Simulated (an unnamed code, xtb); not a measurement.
Ranking isomers of CH7AlSSi

8 gas-phase structures of CH7AlSSi, found in a search over its isomers (lower ones may exist). Each was relaxed with GFN2-xTB; where two conformers were screened, the lower at r2SCAN-D4/def2-SVP is listed:

A. `[AlH2][S]C[SiH3]`, a singlet
B. `[SiH3][S@@+]1[CH2][AlH2-]1`, a singlet
C. `[CH2]1[AlH2-][SH+][SiH2]1`, a singlet
D. a singlet given by its coordinates
E. `[CH3][AlH][S][SiH3]`, a singlet
F. `C[SiH2][S][AlH2]`, a singlet
G. `[SiH3][CH2][AlH][SH]`, a singlet
H. a singlet given by its coordinates

D (Å):

```xyz
11

C    -0.5761   -1.1432   -2.7709
Al    0.8722    0.9037    0.1647
S     1.9993    0.9689   -1.8622
Si   -0.5811    0.5089   -1.7904
H    -1.5843   -1.4151   -3.0717
H     0.0313   -1.0733   -3.6709
H    -0.1847   -1.9615   -2.1693
H    -0.9023    1.4837   -2.8664
H     0.8957    2.2581    0.9231
H     1.3888   -0.3395    0.9569
H     2.3298   -0.3084   -1.7072
```

Close contacts (Å): C1–Si4 1.92, Al2–S3 2.32, Al2–Si4 2.47, S3–Si4 2.62, C1–H5 1.09, C1–H6 1.09, C1–H7 1.09, Al2–H9 1.55, Al2–H10 1.56, S3–H11 1.33, Si4–H8 1.49.

H (Å):

```xyz
11

C    -1.0732    1.9693   -0.8048
Al    0.4591   -1.2600   -0.9592
S     1.7722    0.1819    0.4718
Si    0.5067    1.7397    0.2074
H    -1.8254    1.2476   -0.4888
H    -1.4948    2.9700   -0.7196
H    -0.8778    1.7626   -1.8565
H     0.8832    2.9393    0.9423
H     1.3020   -2.5664   -0.8651
H     0.5417   -0.3742   -2.2698
H    -0.9022   -1.1609   -0.1511
```

Close contacts (Å): C1–Si4 1.89, Al2–S3 2.42, S3–Si4 2.02, C1–H5 1.09, C1–H6 1.09, C1–H7 1.09, Al2–H9 1.56, Al2–H10 1.58, Al2–H11 1.59, Si4–H8 1.46.

Task: Which do you expect lowest at r2SCAN-D4/def2-SVP, and how would the others follow?

Result: Calculated order at r2SCAN-D4/def2-SVP: E (0.0), F (4.3), G (11.8), C (20.3), D (30.9), A (34.0), H (39.0), B (41.2) kcal/mol.

Energies above the lowest of each column, in kcal/mol; the last columns are at BLYP-D3(BJ)/def2-SVP geometries and were run for some of them only (a dash: not run or not comparable):

```json
{"structure": "E", "GFN2-xTB": "4.9", "HF/STO-3G": "0.0", "r2SCAN-D4/def2-SVP": "0.0", "BLYP-D3(BJ)/def2-SVP": "0.2", "CCSD(T)/def2-SVP + ΔMP2/def2-TZVPP": "0.0"}
{"structure": "F", "GFN2-xTB": "0.0", "HF/STO-3G": "7.2", "r2SCAN-D4/def2-SVP": "4.3", "BLYP-D3(BJ)/def2-SVP": "0.0", "CCSD(T)/def2-SVP + ΔMP2/def2-TZVPP": "0.0"}
{"structure": "G", "GFN2-xTB": "26.3", "HF/STO-3G": "13.8", "r2SCAN-D4/def2-SVP": "11.8", "BLYP-D3(BJ)/def2-SVP": "11.3", "CCSD(T)/def2-SVP + ΔMP2/def2-TZVPP": "11.8"}
{"structure": "C", "GFN2-xTB": "19.8", "HF/STO-3G": "20.9", "r2SCAN-D4/def2-SVP": "20.3", "BLYP-D3(BJ)/def2-SVP": "–", "CCSD(T)/def2-SVP + ΔMP2/def2-TZVPP": "–"}
{"structure": "D", "GFN2-xTB": "23.9", "HF/STO-3G": "48.4", "r2SCAN-D4/def2-SVP": "30.9", "BLYP-D3(BJ)/def2-SVP": "–", "CCSD(T)/def2-SVP + ΔMP2/def2-TZVPP": "–"}
{"structure": "A", "GFN2-xTB": "24.6", "HF/STO-3G": "31.1", "r2SCAN-D4/def2-SVP": "34.0", "BLYP-D3(BJ)/def2-SVP": "–", "CCSD(T)/def2-SVP + ΔMP2/def2-TZVPP": "–"}
{"structure": "H", "GFN2-xTB": "10.7", "HF/STO-3G": "69.8", "r2SCAN-D4/def2-SVP": "39.0", "BLYP-D3(BJ)/def2-SVP": "–", "CCSD(T)/def2-SVP + ΔMP2/def2-TZVPP": "–"}
{"structure": "B", "GFN2-xTB": "27.0", "HF/STO-3G": "40.6", "r2SCAN-D4/def2-SVP": "41.2", "BLYP-D3(BJ)/def2-SVP": "–", "CCSD(T)/def2-SVP + ΔMP2/def2-TZVPP": "–"}
```

CCSD(T)/def2-SVP + ΔMP2/def2-TZVPP has E and F within 1 kcal/mol of each other at the bottom, and every level picks one of them. CCSD(T)/def2-SVP + ΔMP2/def2-TZVPP orders those it was run on as F (0.0), E (0.0), G (11.8) kcal/mol. Less than 1 kcal/mol parts F and E, so the order within that pair means little. Some further structures that were screened fall inside this span and aren't listed. Flexible structures stand in one conformer each, not always the lowest. Frequencies (BLYP-D3(BJ)/def2-SVP) were run for E, F, G alone. ΔMP2 is the change of the MP2 energy from the smaller to the larger basis.

Over these structures GFN2-xTB departs from r2SCAN-D4/def2-SVP by 9.2 kcal/mol on average once a common shift is removed. The r2SCAN-D4/def2-SVP energy: about 2.1 s on a shared host. (unnamed code, xtb 6.7.1.)

Hardware for the timed runs behind this: 2 threads of Arm Neoverse V1. The machines were shared, and the unnamed code was a development build.
